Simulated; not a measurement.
A set of 12 reactions (ligand exchange), with CCSD(T)/CBS values in kJ/mol:

| reaction | ΔE |
| --- | --- |
| `O[SiH2][SiH2][ZnH]` + CH₃OH → `C[O][ZnH]` + `O[SiH2][SiH3]` | -11.9 |
| `[F][Zr]([F])([F])[I]` + NH₃ → `[NH2][Zr]([F])([F])[F]` + HI | 85.8 |
| `CS[SiH2][SiH2]N` + HCl → `N[SiH2][SiH2]Cl` + CH₃SH | -32.3 |
| `B[SiH2]B(C)[SiH3]` + `BO` → `BO[SiH2]B` + `CB[SiH3]` | -80.8 |
| `F[SiH](S)I` + H–F → `F[SiH](F)S` + HI | -60.1 |
| `[SiH3][SiH]1[CH2][GeH2]1` + H₂S → `S[SiH]1[CH2][GeH2]1` + SiH₄ | -44.8 |
| `[SiH3][SiH2]O[SiH2]S` + `B[SeH]` → `B[Se][SiH2][SiH3]` + `O[SiH2]S` | 36.2 |
| `C=[C]([AlH2])[SiH2]O` + `C=C=C=N` → `C=C=C=[N][AlH2]` + `C=C[SiH2]O` | -97.9 |
| `C[C@H]1O[C@@H]1[SbH2]` + CH₃SH → `C[S][SbH2]` + `CC1CO1` | -69.9 |
| `O[SiH2][SiH](O)F` + `O[Si](F)(Cl)Cl` → `O[SiH2]O[Si](F)(Cl)Cl` + `O[SiH2]F` | -151.3 |
| `BB(C)BCl` + HBr → `ClBBr` + `BBC` | -80.9 |
| `C[SiH](Cl)CN` + H₂S → `C[SiH](S)Cl` + CH₃NH₂ | -66.9 |

Isolated molecules relaxed with PBE0-D4/def2-TZVP; ΔE leaves out vibrations. CCSD(T)/CBS is the MP2 limit (def2-TZVPP, def2-QZVPP) plus CCSD(T) − MP2 in def2-TZVPP, frozen cores. This one scheme is used for every species. DFT in def2-TZVPP. B3LYP here is the variant with VWN-RPA as its local correlation; programs differ in this. def2 core potentials past Kr. For Br, Ge, I, Sb, Se, Zr outer-core shells are correlated without core-valence functions, which leaves a few kJ/mol of doubt a bond. Scalar relativity is left out up to krypton. One conformer a species, not always the lowest.

Task: Give the mean, mean absolute and largest difference (level minus CCSD(T)/CBS, kJ/mol) for: PBE-D4, r2SCAN-D4, PBE0-D4, B3LYP-D4, ωB97X-V, B2PLYP, PBE0, B3LYP, MP2/def2-TZVPP, CCSD/def2-TZVPP, CCSD(T)/def2-TZVPP, HF/def2-QZVPP, SCS-MP2/def2-QZVPP, MP2/CBS(def2). (Best estimate.)

Result: The calculation gave: 
```json
{"level": "PBE-D4", "mean": "7.0", "mean absolute": "10.0", "largest": "31.0"}
{"level": "r2SCAN-D4", "mean": "0.3", "mean absolute": "4.0", "largest": "10.1"}
{"level": "PBE0-D4", "mean": "4.8", "mean absolute": "7.2", "largest": "19.5"}
{"level": "B3LYP-D4", "mean": "-0.9", "mean absolute": "3.7", "largest": "7.8"}
{"level": "ωB97X-V", "mean": "-0.7", "mean absolute": "3.4", "largest": "-9.2"}
{"level": "B2PLYP", "mean": "-4.5", "mean absolute": "5.4", "largest": "-13.2"}
{"level": "PBE0", "mean": "2.5", "mean absolute": "6.6", "largest": "21.0"}
{"level": "B3LYP", "mean": "-4.8", "mean absolute": "6.8", "largest": "-17.3"}
{"level": "MP2/def2-TZVPP", "mean": "-2.6", "mean absolute": "4.6", "largest": "-8.8"}
{"level": "CCSD/def2-TZVPP", "mean": "-1.8", "mean absolute": "4.6", "largest": "-14.9"}
{"level": "CCSD(T)/def2-TZVPP", "mean": "0.1", "mean absolute": "2.7", "largest": "-10.8"}
{"level": "HF/def2-QZVPP", "mean": "-13.4", "mean absolute": "17.6", "largest": "-44.1"}
{"level": "SCS-MP2/def2-QZVPP", "mean": "-5.2", "mean absolute": "6.2", "largest": "-13.7"}
{"level": "MP2/CBS(def2)", "mean": "-2.7", "mean absolute": "6.1", "largest": "11.1"}
```

The largest T1 diagnostic in the set is 0.017, for `[NH2][Zr]([F])([F])[F]` (customary mark 0.02).

CCSD(T)/CBS is a level of theory with its own doubt, and the functionals carry their triple-zeta basis error, so these figures describe this set and don't rank the functionals.

Wall times of runs on species here (2 to 15 atoms): PBE-D4/def2-TZVPP single point (45 runs), 0.2 to 5.5 s each on 2 to 4 threads, plus one NVIDIA H100 GPU for 2 of the runs; r2SCAN-D4/def2-TZVPP single point (45 runs), 0.45 to 10 s each on 2 to 4 threads, plus one NVIDIA H100 GPU for 2 of the runs; wB97X-V/def2-TZVPP single point (45 runs), 0.4 to 16 s each on 2 to 4 threads, plus one NVIDIA H100 GPU for 2 of the runs; CCSD(T)/def2-QZVPP single point (11 runs), 0.75 s to 3.2 min each on 2 to 4 threads; PBE0-D4/def2-TZVP relaxation (45 runs), 0.6 s to 2.8 min each on 2 to 4 threads, plus one NVIDIA H100 GPU for 2 of the runs; PBE0-D4/def2-TZVP vibrational analysis (37 runs), 1.2 s to 4 min each on 2 to 4 threads. They ran on various AMD EPYC, Arm Neoverse and Intel Xeon processors (where recorded). Some hosts and some GPUs were shared, so the times are rough. The program was a development build.
